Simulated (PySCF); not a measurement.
C₅H₆F₂.
SMILES: `CC(F)(F)C1=CC1`

Jobs on this species (13 atoms, 54 electrons) with PySCF (density fitting). Hardware of each: one thread of an Arm Neoverse V2, no GPU (shared host). The host was shared with other jobs, so the times are rough. Peak memory is the resident size of the whole Python process, interpreter and libraries included.

Question: Rank these jobs by wall time, shortest first.
A. delta-SCF UKS SCAN, pcX-2 on the ionised atom, pcseg-1 elsewhere, non-relativistic; ΔSCF core ionisation, 6 holes; 159 basis functions
B. delta-SCF UKS PBE, pcX-2 on the ionised atom, pcseg-1 elsewhere, spin-free X2C; ΔSCF core ionisation, 6 holes; 159 basis functions
C. PBE0-D3(BJ)/def2-SVP, grid level 1; geometry optimisation from a GFN2-xTB start shaken at random; 128 basis functions

Answer: B (30 s), A (53 s), C (1.8 min).

All jobs:

```
                                                                 level and settings                                                          work  basis functions  SCF cycles  wall time  peak memory
     delta-SCF UKS PBE, pcX-2 on the ionised atom, pcseg-1 elsewhere, spin-free X2C                                 ΔSCF core ionisation, 6 holes              159         105       30 s     0.58 GiB
      delta-SCF UKS HF, pcX-2 on the ionised atom, pcseg-1 elsewhere, spin-free X2C                                 ΔSCF core ionisation, 6 holes              159         112       40 s     0.56 GiB
    delta-SCF UKS SCAN, pcX-1 on the ionised atom, pcseg-1 elsewhere, spin-free X2C                                 ΔSCF core ionisation, 6 holes              138         119       45 s     0.56 GiB
delta-SCF UKS SCAN, def2-TZVP on the ionised atom, pcseg-1 elsewhere, spin-free X2C                                 ΔSCF core ionisation, 6 holes              145         121       51 s     0.56 GiB
 delta-SCF UKS SCAN, pcX-2 on the ionised atom, pcseg-1 elsewhere, non-relativistic                                 ΔSCF core ionisation, 6 holes              159         123       53 s     0.57 GiB
    delta-SCF UKS SCAN, pcX-2 on the ionised atom, pcseg-1 elsewhere, spin-free X2C                                 ΔSCF core ionisation, 6 holes              159         123       54 s     0.59 GiB
    delta-SCF UKS PBE0, pcX-2 on the ionised atom, pcseg-1 elsewhere, spin-free X2C                                 ΔSCF core ionisation, 6 holes              159          98       58 s     0.62 GiB
   delta-SCF UKS B3LYP, pcX-2 on the ionised atom, pcseg-1 elsewhere, spin-free X2C                                 ΔSCF core ionisation, 6 holes              159          99       60 s     0.71 GiB
                                                 PBE0-D3(BJ)/def2-SVP, grid level 1  geometry optimisation from a GFN2-xTB start shaken at random              128         106    1.8 min     0.54 GiB
```

What do all jobs in the table cost together?

About 8.3 min; the longest takes about 22 % of that, and about 3.6 times as long as the shortest.
